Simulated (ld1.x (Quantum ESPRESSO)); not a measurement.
Pseudopotential generation for Dy (Z = 66): PAW, PBE, scalar-relativistic.

ld1.x (Quantum ESPRESSO) 7.5 was run on this input:

```
&input
   title='Dy', zed=66., rel=1, dft='PBE', iswitch=3,
   config='[Xe] 4f10 5d0 6s2 6p0',
   nld=4, rlderiv=3.90, eminld=-6.0, emaxld=5.0, deld=0.02
 /
 &inputp
   pseudotype=3, lpaw=.true., tm=.true., lloc=-1, rcloc=1.55,
   nlcc=.true., new_core_ps=.true., rcore=1.20,
   which_augfun='BESSEL', rmatch_augfun=0.90,
   file_pseudopw='Dy.UPF', file_wfcaegen='ae.wfc', file_wfcncgen='nc.wfc', file_beta='beta', file_chi='chi', file_wfcusgen='us.wfc'
 /
8
5S  1  0   2.00   0.00  2.05  2.70  0.0
6S  2  0   2.00   0.00  2.05  2.70  0.0
5P  2  1   6.00   0.00  2.40  2.55  0.0
6P  3  1   0.00   0.00  2.40  2.55  0.0
5D  3  2   0.00   0.00  2.80  3.60  0.0
5D  3  2   0.00   0.30  2.80  3.60  0.0
4F  4  3  10.00   0.00  1.15  1.50  0.0
4F  4  3   0.00   1.85  1.15  1.50  0.0
 &test
   configts(1)='4f10 5s2 5p6 5d0 6s2 6p0'
 /
```

Command:

```bash
ld1.x < Dy.in > Dy.out
```

The program printed (shortened: banner, matrices, multipoles, cross overlaps and the repeated all-electron block are left out):

```
Program LD1 v.7.5
     --------------------------- All-electron run ----------------------------

     Dy
     scalar relativistic calculation

     atomic number is 66.00
     dft =PBE   lsd =0 sic =0 latt =0  beta=0.20 tr2=1.0E-14
     Exchange-correlation= PBE
                           (   1   4   3   4   0   0   0)
     mesh =1265 r(mesh) = 100.51885 a.u. xmin = -7.00 dx = 0.01250
     1 Ry =  13.60569312 eV, c = 137.03599908

     n l     nl                  e(Ry)          e(Ha)          e(eV)
     1 0     1S 1( 2.00)     -3944.1473     -1972.0737    -53662.8578
     2 0     2S 1( 2.00)      -656.7874      -328.3937     -8936.0482
     2 1     2P 1( 6.00)      -582.7096      -291.3548     -7928.1676
     3 0     3S 1( 2.00)      -146.1942       -73.0971     -1989.0740
     3 1     3P 1( 6.00)      -123.4577       -61.7288     -1679.7271
     4 0     4S 1( 2.00)       -28.9153       -14.4576      -393.4120
     4 1     4P 1( 6.00)       -21.4321       -10.7160      -291.5981
     3 2     3D 1(10.00)       -94.2416       -47.1208     -1282.2229
     5 0     5S 1( 2.00)        -3.5954        -1.7977       -48.9178
     5 1     5P 1( 6.00)        -1.8631        -0.9315       -25.3485
     4 2     4D 1(10.00)       -11.2462        -5.6231      -153.0128
     4 3     4F 1(10.00)        -0.2284        -0.1142        -3.1081
     5 2     5D 1( 0.00)        -0.0860        -0.0430        -1.1706
     6 0     6S 1( 2.00)        -0.2753        -0.1377        -3.7460
     6 1     6P 1( 0.00)        -0.0852        -0.0426        -1.1592

     final scf error:  4.5E-15 reached in  29 iterations

     Etot =  -24314.518395 Ry,  -12157.259197 Ha, -330815.875713 eV

     Ekin =   26234.785417 Ry,   13117.392708 Ha,  356942.439526 eV
     Encl =  -59505.737388 Ry,  -29752.868694 Ha, -809616.801953 eV
     Eh   =    9482.429443 Ry,    4741.214722 Ha,  129015.025066 eV
     Exc  =    -525.995867 Ry,    -262.997934 Ha,   -7156.538353 eV

     normalization and overlap integrals

     s(1S/1S) =  1.000000  <r> =   0.0211  <r2> =    0.0006  r(max) =   0.0134
     s(2S/2S) =  1.000000  <r> =   0.0898  <r2> =    0.0095  r(max) =   0.0760
     s(2P/2P) =  1.000000  <r> =   0.0795  <r2> =    0.0077  r(max) =   0.0614
     s(3S/3S) =  1.000000  <r> =   0.2345  <r2> =    0.0628  r(max) =   0.2145
     s(3P/3P) =  1.000000  <r> =   0.2334  <r2> =    0.0631  r(max) =   0.2118
     s(4S/4S) =  1.000000  <r> =   0.5299  <r2> =    0.3169  r(max) =   0.4955
     s(4P/4P) =  1.000000  <r> =   0.5616  <r2> =    0.3588  r(max) =   0.5145
     s(3D/3D) =  1.000000  <r> =   0.2121  <r2> =    0.0528  r(max) =   0.1734
     s(5S/5S) =  1.000000  <r> =   1.3013  <r2> =    1.9082  r(max) =   1.1593
     s(5P/5P) =  1.000000  <r> =   1.5468  <r2> =    2.7304  r(max) =   1.3302
     s(4D/4D) =  1.000000  <r> =   0.6098  <r2> =    0.4317  r(max) =   0.5341
     s(4F/4F) =  1.000000  <r> =   0.8818  <r2> =    1.0934  r(max) =   0.5408
     s(5D/5D) =  1.000000  <r> =   3.5232  <r2> =   16.1394  r(max) =   2.1124
     s(6S/6S) =  1.000000  <r> =   4.1141  <r2> =   19.3101  r(max) =   3.4828
     s(6P/6P) =  1.000000  <r> =   5.9474  <r2> =   40.9488  r(max) =   4.8203

     ------------------------ End of All-electron run ------------------------

     --------------------- Generating PAW atomic setup --------------------

      Generating local potential from pseudized AE potential:
      Matching radius rcloc =   1.5500

      Local pseudo, rcloc= 1.545 Estimated cut-off energy=    10.46 Ry

      Computing core charge for nlcc:

       r > 1.20 : true rho core
      Core charge pseudized with two Bessel functions
      Integrated core pseudo-charge :   8.34
      Wfc-us  5S rcutus= 2.679  Estimated cut-off energy=     8.13 Ry
      Wfc-us  6S rcutus= 2.679  Estimated cut-off energy=    16.55 Ry
      Wfc-us  5P rcutus= 2.548  Estimated cut-off energy=    13.20 Ry
      Wfc-us  6P rcutus= 2.548  Estimated cut-off energy=    24.54 Ry
      Wfc-us  5D rcutus= 3.616  Estimated cut-off energy=     8.70 Ry
      Wfc-us  5D rcutus= 3.616  Estimated cut-off energy=    12.95 Ry
      Wfc-us  4F rcutus= 1.507  Estimated cut-off energy=    70.16 Ry
      Wfc-us  4F rcutus= 1.507  Estimated cut-off energy=   120.28 Ry

     Required augmentation: BESSEL   radius:    0.900000
     Suggested rho cutoff for augmentation: 189.64 Ry

     Estimated PAW energy = -777.124641 Ryd

     ------------------- End of pseudopotential generation -------------------

     Computing logarithmic derivative in   3.92205
     Computing logarithmic derivative in   3.92205
     Computing the partial wave expansion
     R is outside the sphere for l=    0 j= 0.00
     R is outside the sphere for l=    0 j= 0.00
     R is outside the sphere for l=    1 j= 0.00
     R is outside the sphere for l=    1 j= 0.00
     R is outside the sphere for l=    2 j= 0.00
     R is outside the sphere for l=    2 j= 0.00
     R is outside the sphere for l=    3 j= 0.00
     R is outside the sphere for l=    3 j= 0.00

     ---------------------- Testing the pseudopotential ----------------------

     Dy
     scalar relativistic calculation

     atomic number is 66.00   valence charge is 20.00
     dft = SLA  PW   PBX  PBC   lsd =0 sic =0 latt =0  beta=0.20 tr2=1.0E-14
     mesh =1265 r(mesh) = 100.51885 xmin = -7.00 dx = 0.01250

     n l     nl             e AE (Ry)        e PS (Ry)    De AE-PS (Ry)
     4 3     4F   1(10.00)       -0.22844       -0.22863        0.00019
     1 0     5S   1( 2.00)       -3.59539       -3.59554        0.00014
     2 1     5P   1( 6.00)       -1.86308       -1.86321        0.00013
     3 2     5D   1( 0.00)       -0.08603       -0.08611        0.00007
     2 0     6S   1( 2.00)       -0.27532       -0.27536        0.00004
     3 1     6P   1( 0.00)       -0.08520       -0.08524        0.00003

     eps = 2.9E-15  iter = 11

     Etot =  -24314.518395 Ry,  -12157.259197 Ha, -330815.875713 eV
     Etotps =  -777.124659 Ry,    -388.562330 Ha,  -10573.319633 eV

     Ekin =     561.975122 Ry,     280.987561 Ha,    7646.061047 eV
     Encl =   -1096.582143 Ry,    -548.291071 Ha,  -14919.760121 eV
     Ehrt =     283.477904 Ry,     141.738952 Ha,    3856.913362 eV
     Ecxc =    -525.995541 Ry,    -262.997771 Ha,   -7156.533921 eV
     (Ecc =     -17.761833 Ry,      -8.880917 Ha,    -241.662053 eV)

     ---------------------- End of pseudopotential test ----------------------
```

Note: ghost state, extra bound levels that the all-electron valence spectrum of the same l lacks: d at -13.4 eV (s, p not tested). A true bound ghost makes a file unfit for plane-wave use. Its overlap operator is not positive definite in a basis up to 400 Ry (lowest eigenvalue s -0.07, p -0.29), so the file is unfit for use: the generalised eigenproblem breaks down once the basis is large enough, and its test numbers describe a broken file.

Generation and configuration tests took about 2.5 s on one core of a shared server CPU.

Transferability test of the new file with ld1.x, input:

```
&input
   title='Dy', zed=66., rel=1, dft='PBE', iswitch=2,
   config='[Xe] 4f10 5d0 6s2 6p0'
 /
 &test
   file_pseudo='Dy.UPF', nconf=8,
   configts(1)='4f10 5s2 5p6 5d0 6s2 6p0',
   configts(2)='4f10 5s2 5p6 5d0 6s1 6p0',
   configts(3)='4f10 5s2 5p6 5d0 6s0 6p0',
   configts(4)='4f9 5s2 5p6 5d0 6s0 6p0',
   configts(5)='4f9 5s2 5p6 5d0 6s2 6p0',
   configts(6)='4f10 5s2 5p6 5d0 6s0 6p1',
   configts(7)='4f11 5s2 5p6 5d0 6s0 6p0',
   configts(8)='4f10 5s2 5p6 5d0 6s1.5 6p0'
 /
```

```bash
ld1.x < Dy.test.in > Dy.test.out
```

Pseudopotential blocks of its output, shortened (energy terms left out; the distinct warnings before each block abridged to one line each):

```
     ---------------------- Testing the pseudopotential ----------------------

     n l     nl             e AE (Ry)        e PS (Ry)    De AE-PS (Ry)
     4 3     4F   1(10.00)       -0.22844       -0.22863        0.00019
     1 0     5S   1( 2.00)       -3.59539       -3.59554        0.00014
     2 1     5P   1( 6.00)       -1.86308       -1.86321        0.00013
     3 2     5D   1( 0.00)       -0.08603       -0.08611        0.00007
     2 0     6S   1( 2.00)       -0.27532       -0.27536        0.00004
     3 1     6P   1( 0.00)       -0.08520       -0.08524        0.00003

     eps = 2.9E-15  iter = 11

     Etot =  -24314.518395 Ry,  -12157.259197 Ha, -330815.875713 eV
     Etotps =  -777.124659 Ry,    -388.562330 Ha,  -10573.319632 eV

     ---------------------- End of pseudopotential test ----------------------

          Warning: n=1, l=0 expected 0 nodes, found 1
     ---------------------- Testing the pseudopotential ----------------------

     n l     nl             e AE (Ry)        e PS (Ry)    De AE-PS (Ry)
     4 3     4F   1(10.00)       -0.70108       -0.66632       -0.03477  !
     1 0     5S   1( 2.00)       -4.07295       -4.05742       -0.01553  !
     2 1     5P   1( 6.00)       -2.33947       -2.32789       -0.01158  !
     3 2     5D   1( 0.00)       -0.50446       -0.49993       -0.00453
     2 0     6S   1( 1.00)       -0.65008       -0.65795        0.00787  !
     3 1     6P   1( 0.00)       -0.39881       -0.40080        0.00199

     eps = 1.2E-16  iter = 35

     Etot =  -24314.060091 Ry,  -12157.030046 Ha, -330809.640177 eV
     Etotps =  -776.663318 Ry,    -388.331659 Ha,  -10567.042767 eV
     dEtot_ae =       0.458303 Ry
     dEtot_ps =       0.461341 Ry,   Delta E=      -0.003038 Ry

     ---------------------- End of pseudopotential test ----------------------

          ---------------------- Testing the pseudopotential ----------------------

     n l     nl             e AE (Ry)        e PS (Ry)    De AE-PS (Ry)
     4 3     4F   1(10.00)       -1.25505       -1.29737        0.04231  !
     1 0     5S   1( 2.00)       -4.63290       -4.65362        0.02073  !
     2 1     5P   1( 6.00)       -2.89505       -2.90444        0.00938  !
     3 2     5D   1( 0.00)       -0.99648       -0.99466       -0.00182
     2 0     6S   1( 0.00)       -1.06688       -1.10264        0.03576  !
     3 1     6P   1( 0.00)       -0.74504       -0.74266       -0.00237

     eps = 4.6E-15  iter = 29

     Etot =  -24313.202567 Ry,  -12156.601283 Ha, -330797.972961 eV
     Etotps =  -775.822338 Ry,    -387.911169 Ha,  -10555.600643 eV
     dEtot_ae =       1.315828 Ry
     dEtot_ps =       1.302322 Ry,   Delta E=       0.013506 Ry

     ---------------------- End of pseudopotential test ----------------------

          BEWARE! Errors in PS-KS equations
     Warning: n=2, l=0 expected 1 nodes, found 3
     Warning: n=2, l=1 expected 0 nodes, found 1
     Warning: n=3, l=1 expected 1 nodes, found 5
     ---------------------- Testing the pseudopotential ----------------------

     n l     nl             e AE (Ry)        e PS (Ry)    De AE-PS (Ry)
     4 3     4F   1( 9.00)       -2.54933       -2.94787        0.39855  !
     1 0     5S   1( 2.00)       -5.75513       -5.75513        0.00000
     2 1     5P   1( 6.00)       -3.94152       -3.94152        0.00000
     3 2     5D   1( 0.00)       -1.82714       -1.82714        0.00000
     2 0     6S   1( 0.00)       -1.69822       -1.69822        0.00000
     3 1     6P   1( 0.00)       -1.28231       -1.28231        0.00000

     eps = 1.2E-20  iter =  4

     Etot =  -24311.316641 Ry,  -12155.658320 Ha, -330772.313629 eV
     Etotps =  -539.090237 Ry,    -269.545119 Ha,   -7334.696334 eV
     dEtot_ae =       3.201754 Ry
     dEtot_ps =     238.034422 Ry,   Delta E=    -234.832668 Ry

     ---------------------- End of pseudopotential test ----------------------
```

The test run then stopped with an error in new_paw_hamiltonian: “negative rho”.
